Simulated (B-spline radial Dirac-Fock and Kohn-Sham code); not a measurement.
The computed values come from an atomic code on a B-spline grid: multi-electron Dirac-Fock with separately optimised hole states, Breit and Lamb-shift corrections added in first order. Correlation energy is missing from these numbers.

Q: An atom or ion in its tabulated ground configuration has these computed binding energies (the last is its least bound level). Which is it?

```
level  binding energy (eV)
    K             162774.8
   L1              39367.5
   L2              38495.5
   L3              31576.8
   M1              15848.1
 M2,3              14307.2
```

A: Lr⁹⁰⁺: Z = 103 with 13 electrons, [Ne] 3s2 3p1. The hydrogen-like estimate √(E/Ry) = 109.4 for the K level lies 6.4 above Z (screening lowers it, relativity raises it); the outermost level, at 14307.2 eV, fixes the charge.
